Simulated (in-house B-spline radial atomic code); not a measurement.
Configurations of Md VIII (Md7+), with energies counted from [Rn] 5f8. Computed with a B-spline radial code for spherical atoms: Dirac-Hartree-Fock, average of configuration, Fermi nucleus of rms radius 5.89206 fm. Energies include first-order Breit, QED and recoil terms.

Occupations are held fixed; configurations that lie above the ionisation limit could autoionise.

| configuration | E - E(ref) (eV) | highest orbital | its <r> (bohr) |
| --- | --- | --- | --- |
| [Rn] 5f7 9s1 | 89.673 | 9s1/2 | 5.722 |
| [Xe] 4f14 5d10 5f8 5g1 6s2 6p5 | 90.238 | 5g7/2 | 3.09 |
| [Rn] 5f7 6g1 | 92.804 | 6g7/2 | 4.878 |
| [Xe] 4f14 5d10 5f8 6s2 6p5 8d1 | 96.741 | 8d5/2 | 5.251 |
| [Rn] 5f7 9d1 | 97.339 | 9d5/2 | 7.471 |
| [Xe] 4f14 5d10 5f8 6s2 6p5 9s1 | 97.77 | 9s1/2 | 5.743 |
| [Xe] 4f14 5d9 5f8 6s2 6p6 7s1 | 195.79 | 7s1/2 | 2.283 |
| [Xe] 4f14 5d9 5f8 6s2 6p6 8p1 | 232.5 | 8p3/2 | 4.434 |
| [Xe] 4f14 5d9 5f8 6s2 6p6 7g1 | 250.94 | 7g7/2 | 7.109 |
| [Xe] 4f14 5d9 5f8 6s2 6p6 8g1 | 255.4 | 8g7/2 | 9.771 |

(1) Order these further configurations by energy, lowest first.
A. [Xe] 4f14 5d9 5f8 6s2 6p6 10s1
B. [Xe] 4f14 5d9 5f8 6s2 6p6 9p1
C. [Xe] 4f14 5d10 5f8 6s2 6p5 6d1
D. [Xe] 4f14 5d9 5f8 6s2 6p6 8s1
E. [Xe] 4f14 5d10 5f8 6s2 6p5 8s1

(2) How far above the reference does [Rn] 5f7 10d1 lie?

(3) How far above the reference does [Xe] 4f14 5d10 5f8 6s2 6p5 9g1 lie?

(4) How far above the reference does [Rn] 5f7 9g1 lie?

(5) One of these lies 208.9 eV from the reference. Which?
A. [Rn] 5f7 10g1
B. [Xe] 4f14 5d9 5f8 6s2 6p6 7p1
C. [Rn] 5f7 6d1

## Answers

(1) C (43.595 eV), E (83.279 eV), D (226.46 eV), B (244.43 eV), A (249.35 eV).

(2) 102.7 eV; its least bound orbital is 10d5/2 with <r> = 10.09 bohr.

(3) 115.11 eV; its least bound orbital is 9g7/2 with <r> = 12.94 bohr.

(4) 107.07 eV; its least bound orbital is 9g7/2 with <r> = 12.86 bohr.

(5) B.

Time and hardware: 22 timed runs behind this took 2.5 to 3.4 s of wall time each (median 2.8 s), on one thread (processor not recorded).
